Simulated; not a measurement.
Reactions of C$_{3}$H$_{11}$BSi (`BCC[SiH2]C`).

Program: an electronic-structure code. Geometries: PBE0-D4/def2-TZVP. ΔE: electronic, gas phase. CCSD(T)/CBS is the MP2 limit (def2-TZVPP, def2-QZVPP) plus CCSD(T) − MP2 in def2-TZVPP, frozen cores. This one scheme is used for every species. Double bonds are as drawn, so ΔE can hold a change between cis and trans. DFT in def2-TZVPP. For As, Ga, Ge outer-core shells are correlated without core-valence functions, which leaves a few kJ/mol of doubt a bond. Scalar relativity is left out up to krypton. Each species was taken in one conformer, which may not be the lowest.

| reaction | CCSD(T)/CBS(def2) (kJ/mol) |
| --- | --- |
| `BCC[SiH2]C` + `N=C[SiH2]N` → `C[SiH2][SiH2]C=N` + `BCCN` | ? |
| `BCC[SiH2]C` + `CCC(=O)OC` → `BCC[SiH3]` + `CCOC(=O)CC` | ? |
| `BCC[SiH2]C` + `CC(C)N` → `BNC(C)C` + `CC[SiH2]C` | -159 |
| `BCC[SiH2]C` + `[SiH3][GeH2][SH]` → `C[SiH2][GeH2][SH]` + `BCC[SiH3]` | -4 |
| `BCC[SiH2]C` + `COB(S)Cl` → `BCC[SiH2]Cl` + `COB(C)S` | -31 |
| `BCC[SiH2]C` + `[SiH3][GeH3]` → `B[CH2][GeH2][SiH3]` + `C[SiH2]C` | ? |
| `BCC[SiH2]C` + `[AsH3]` → `B[AsH2]` + `CC[SiH2]C` | -27 |
| `BCC[SiH2]C` + `C/C(O)=C/Cl` → `C/C(O)=C(\C)Cl` + `BCC[SiH3]` | 31 |
| `BCC[SiH2]C` + `O[SiH](O)N[SiH2]Cl` → `C[SiH2]N[SiH](O)O` + `BCC[SiH2]Cl` | 4 |
| `BCC[SiH2]C` + `[ZnH][S][GaH2]` → `C[SiH2][S][GaH2]` + `BC[CH2][ZnH]` | 65 |

Question: Fill in the missing values. (An estimate is asked.)

Answer: Computed: `BCC[SiH2]C` + `N=C[SiH2]N` → `C[SiH2][SiH2]C=N` + `BCCN`: +109.3 kJ/mol; `BCC[SiH2]C` + `CCC(=O)OC` → `BCC[SiH3]` + `CCOC(=O)CC`: +28.9 kJ/mol; `BCC[SiH2]C` + `[SiH3][GeH3]` → `B[CH2][GeH2][SiH3]` + `C[SiH2]C`: -67.2 kJ/mol.

Largest T1 diagnostic: 0.015, for `[ZnH][S][GaH2]`.

Wall-clock times of runs on species here (4 to 17 atoms): PBE0-D4/def2-TZVPP single point (27 runs), 0.35 to 13 s each on 2 to 4 threads, plus one NVIDIA H100 GPU for 4 of the runs; PBE0-D4/def2-TZVP vibrational analysis (16 runs), 4.7 s to 8.7 min each on 2 to 4 threads, plus one NVIDIA H100 GPU for 2 of the runs. They ran on various AMD EPYC, Arm Neoverse and Intel Xeon processors (where recorded). Some hosts and some GPUs were shared with other jobs. The program was a development build.
